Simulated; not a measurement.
Coupled-cluster diagnostics for the cluster CaO₂⁻.

Geometry of the doublet (PBE0-D4/def2-TZVPD):

Cartesian coordinates in Å:
```
Ca -1.0199 0.7417 -0.0561
O 0.1232 -0.8732 0.4190
O 0.8968 0.1314 -0.3629
```

Correlated methods freeze 7 core orbitals; core or outer-core shells of Ca are correlated, in sets that lack core-valence functions. The structure holds 1 bond(s) between oxygen atoms. Another isomer (doublet) lies 0.18 eV lower at PBE0-D4/def2-TZVPD; other spin states weren't run for this one.

(1) Estimate the CCSD(T) correlation energy, the shares of MP2 and (T), T1 and the reference's ⟨S²⟩ for: charge -1, doublet, own geometry in def2-TZVPPD; and the rough time on 4 threads of Arm Neoverse V1 on a shared host.

Results:

(1) 
| state | basis | correlation (eV) | MP2 share (%) | (T) share (%) | T1 | ⟨S²⟩ (pure) | wall time |
| --- | --- | --- | --- | --- | --- | --- | --- |
| charge -1, doublet, own geometry | def2-TZVPPD | -20.186 | 95.3 | 4.0 | 0.022 | 0.75 (0.75) | 8 s |
Customary marks for T1 are 0.02 (closed shells), 0.045 (open shells) and about 0.05 (3d metals). T1 exceeds 0.02 in 1 of 1 rows and 0.045 in 0; the higher it lies, the less the single-reference result can be trusted.
